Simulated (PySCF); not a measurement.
Someone meant to run LC-WPBE/6-31G, TDA in PySCF on C3H8N, doublet, at a GFN2-xTB geometry.

PySCF was given this input:
```python
from pyscf import gto, scf, dft, tdscf

mol = gto.Mole()
mol.atom = '''
    C    -0.62353845    1.28745272    0.14572848
    C    -0.01895542   -0.03717465    0.39342341
    C     1.43021444   -0.12030881   -0.07550985
    N    -0.79494498   -1.07368365   -0.32291365
    H    -0.42272115    1.79522761   -0.77993953
    H    -1.47099901    1.61285578    0.71974945
    H    -0.07895861   -0.29950011    1.45596588
    H     2.04974001    0.55918584    0.50313105
    H     1.50212398    0.15140109   -1.12652452
    H     1.79860892   -1.13472064    0.04825150
    H    -0.77592825   -0.88702140   -1.32112560
    H    -1.76357450   -1.06145809   -0.02096494
'''
mol.basis = '6-31g'
mol.spin = 1
mol.verbose = 4
mol.build()

mf = dft.UKS(mol)
mf.xc = 'lc_wpbe'
mf.kernel()
td = mf.TDA()
td.nstates = 5
td.max_cycle = 1
td.kernel()
td.analyze()
```

The log (banner, timings and long lists left out):

```
[5.28412899 7.41299832 7.80535536 8.38644642 8.81780011]

** Excitation energies and oscillator strengths **
Excited State   1:      5.28413 eV    234.64 nm  f=0.0780
      14b ->   17b      0.12874
      16b ->   17b      0.98833
Excited State   2:      7.41300 eV    167.25 nm  f=0.0042
      14b ->   17b     -0.18863
      15b ->   17b      0.98181
Excited State   3:      7.80536 eV    158.85 nm  f=0.0125
      17a ->   18a      0.98303
      16b ->   18b     -0.16144
Excited State   4:      8.38645 eV    147.84 nm  f=0.0229
      17a ->   18a      0.17780
      14b ->   17b     -0.37953
      16b ->   18b      0.90327
Excited State   5:      8.81780 eV    140.61 nm  f=0.0481
      14b ->   17b      0.89353
      15b ->   17b      0.16504
      16b ->   17b     -0.14523
      16b ->   18b      0.39150

** Transition electric dipole moments (AU) **
state          X           Y           Z        Dip. S.      Osc.
  1        -0.1353     -0.7434     -0.1776      0.6025      0.0780
  2         0.1435     -0.0247     -0.0443      0.0232      0.0042
  3        -0.0715     -0.2364     -0.0671      0.0655      0.0125
  4         0.2835     -0.1399      0.1062      0.1112      0.0229
  5        -0.0327      0.4618      0.0900      0.2224      0.0481

** Transition velocity dipole moments (imaginary part, AU) **
state          X           Y           Z        Dip. S.      Osc.
  1        -0.0229     -0.1242     -0.0284      0.0168      0.0575
  2         0.0313     -0.0109     -0.0027      0.0011      0.0027
  3        -0.0103     -0.0711     -0.0110      0.0053      0.0123
  4         0.1042     -0.0639      0.0455      0.0170      0.0368
  5        -0.0026      0.1010      0.0272      0.0109      0.0225

** Transition magnetic dipole moments (imaginary part, AU) **
state          X           Y           Z
  1        -0.0607      0.0207      0.0013
  2        -0.1426      0.2598     -0.1287
  3         0.1933      0.0450     -0.3602
  4         0.3232      0.0204     -0.4471
  5         0.0413     -0.0237      0.1752
```

**Question.** Diagnose this run.

**Answer.** td.max_cycle is too small. The run doesn't converge: `TD-SCF states [0, 1, 2, 3, 4] not converged.`. Mend: leave the default.
```diff
 td.nstates = 5
-td.max_cycle = 1
 td.kernel()
```
The mended run converges to excitation energies of 4.82, 6.81, 7.14, 7.63 and 8.15 eV, all below the unconverged ones. The ground-state SCF energy, -173.65843 Eh, is the same in both runs.
